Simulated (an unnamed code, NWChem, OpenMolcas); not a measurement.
**Errors in the dipole moment**

8 molecules with two or more fluorines; the dipole moment in D, computed less measured. Shapes, held fixed at every level: PBE0-D4/def2-TZVP. No vibrational averaging. Dipoles are compared by magnitude; molecules under 1 D, whose direction can flip, are left out. Programs: unnamed code, NWChem 7.3.0, OpenMolcas 26.06. A level may come from different programs for different species; with the same settings they agree closely. Measured values: NIST CCCBDB.

Levels: A = HF/def2-SVP; B = PBE-D4/def2-TZVPP; C = B3LYP/6-31G* (Cartesian functions); D = B3LYP-D4/def2-TZVPP.

| molecule | measured | A | B | C | D |
| --- | --- | --- | --- | --- | --- |
| AsF3 (SMILES F[As](F)F) | 2.59 | +0.40 | -0.32 | -0.32 | -0.06 |
| PF3 (phosphorus trifluoride) | 1.03 | +0.52 | -0.19 | -0.05 | +0.02 |
| CH2F2 (difluoromethane) | 1.97 | +0.30 | -0.25 | -0.28 | -0.10 |
| CHF3 (trifluoromethane) | 1.65 | +0.25 | -0.22 | -0.26 | -0.08 |
| SO2F2 (sulfuryl fluoride) | 1.12 | +0.01 | -0.01 | +0.06 | +0.01 |
| C2H2F2 (vinylidene fluoride) | 1.38 | +0.08 | -0.39 | -0.43 | -0.21 |
| C2HF3 (SMILES FC=C(F)F) | 1.40 | +0.16 | -0.31 | -0.29 | -0.17 |
| C2H3F3 (1,1,1-trifluoroethane) | 2.32 | +0.26 | -0.18 | -0.31 | -0.03 |

(1) Sum up the errors.

## Answers

(1) 
```csv
level,kind,mean error,mean absolute error,worst case
HF/def2-SVP,Hartree–Fock,+0.248,0.248,PF3
PBE-D4/def2-TZVPP,GGA,-0.234,0.234,C2H2F2
B3LYP/6-31G* (Cartesian functions),global hybrid,-0.235,0.250,C2H2F2
B3LYP-D4/def2-TZVPP,global hybrid,-0.077,0.085,C2H2F2
```

On this set B3LYP-D4/def2-TZVPP has the smallest mean absolute error and B3LYP/6-31G* (Cartesian functions) the largest. Without C2H2F2 the largest would be that of HF/def2-SVP. HF/def2-SVP is too high in 8 of 8; PBE-D4/def2-TZVPP is too low in 8 of 8; B3LYP/6-31G* (Cartesian functions) is too low in 7 of 8; B3LYP-D4/def2-TZVPP is too low in 6 of 8. The levels differ in basis as well as in method. The tabulated value of C2HF3 is in doubt (older tables, estimates, or at odds with other calculations) and kept here. Over the 7 molecules whose values aren't doubted the mean absolute errors are A 0.260; B 0.223; C 0.244; D 0.073. The largest two are near a tie. Relativity is left out for As. The set is small.

Run times: timed runs behind this, on various AMD EPYC, Arm Neoverse and Intel Xeon processors (where recorded). Among them: PBE-D4/def2-TZVPP single point in the unnamed code (8 runs, 4 to 8 atoms), 0.5 to 2.6 s each on 2 to 4 threads; B3LYP-D4/def2-TZVPP single point in the unnamed code (8 runs, 4 to 8 atoms), 0.65 to 3.7 s each on 2 to 4 threads; PBE0-D4/def2-TZVP vibrational analysis in the unnamed code (8 runs, 4 to 8 atoms), 7 to 80 s each on 2 to 4 threads. Each time covers all that its run computed. Some hosts were shared, so the times are rough. The unnamed code was a development build.
